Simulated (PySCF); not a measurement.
All values below come from PBE-D3(BJ)/def2-TZVP // PBE0-D3(BJ)/def2-TZVP (PySCF). All species are isolated molecules in the gas phase. 

Reference species (SMILES): `[SiH3][C][SiH3]` (neutral, multiplicity 3).

| Item | Value |
|---|---|
| dipole moment | 0.00 D |
| highest occupied spin orbital | -5.90 eV |

Changed species: `B[C][SiH3]` (X = boryl, multiplicity 3; the reference has X = silyl, multiplicity 3).

Give the shifts of the dipole moment and highest occupied spin orbital.

the dipole moment goes up by 0.82 D, to 0.82 D; the highest occupied spin orbital rises by 0.59 eV, to -5.31 eV.
